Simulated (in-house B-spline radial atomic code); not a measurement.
Orbital energies and mean radii along the 55-electron series, configuration 1s2 2s2 2p6 3s2 3p6 3d10 4s2 4p6 4d10 4f5/2(6) 4f7/2(3). The effective charge is n√(-2ε), a non-relativistic measure. Computed with a radial B-spline atomic code at the basis-set limit: Dirac-Hartree-Fock, jj configuration that fills j = l - 1/2 first, finite nuclei.

```tsv
ion	Z	energy of 4p1/2 (Eh)	mean radius of 4p1/2 (bohr)	energy of 3d5/2 (Eh)	mean radius of 3d5/2 (bohr)	energy of 4f5/2 (Eh)	mean radius of 4f5/2 (bohr)	effective charge of 4p1/2
Pa36+	91	-89.327	0.31515	-174.26	0.1416	-57.328	0.32499	53.465
U37+	92	-93.284	0.30938	-180.46	0.1397	-60.182	0.31869	54.636
Np38+	93	-97.342	0.30377	-186.78	0.13785	-63.1	0.31265	55.812
Pu39+	94	?	?	?	?	?	?	?
Am40+	95	-105.77	0.29297	-199.75	0.13428	-69.129	0.30126	58.177
Cm41+	96	-110.14	0.28778	-206.4	0.13256	-72.24	0.29588	59.368
Bk42+	97	?	?	?	?	?	?	?
Cf43+	98	-119.22	0.27777	-220.03	0.12925	-78.654	0.28569	61.765
```

(1) Fill in the row of Pu39+.

(2) Fill in the row of Bk42+.

(3) How does the screening of 4p1/2 change?

Results:

(1) energy of 4p1/2 (Eh): -101.5; mean radius of 4p1/2 (bohr): 0.2983; energy of 3d5/2 (Eh): -193.21; mean radius of 3d5/2 (bohr): 0.13604; energy of 4f5/2 (Eh): -66.083; mean radius of 4f5/2 (bohr): 0.30684; effective charge of 4p1/2: 56.992.

(2) energy of 4p1/2 (Eh): -114.62; mean radius of 4p1/2 (bohr): 0.28271; energy of 3d5/2 (Eh): -213.16; mean radius of 3d5/2 (bohr): 0.13089; energy of 4f5/2 (Eh): -75.415; mean radius of 4f5/2 (bohr): 0.29069; effective charge of 4p1/2: 60.564.

(3) Z less the effective charge goes from 37.54 at Z = 91 to 36.23 at Z = 98; as the effective charge is taken from the energy by the non-relativistic formula, relativistic binding enters this too.

Run times: 8 timed runs behind this needed 0.56 to 0.91 s of wall time each (median 0.86 s), on one thread (processor not recorded).
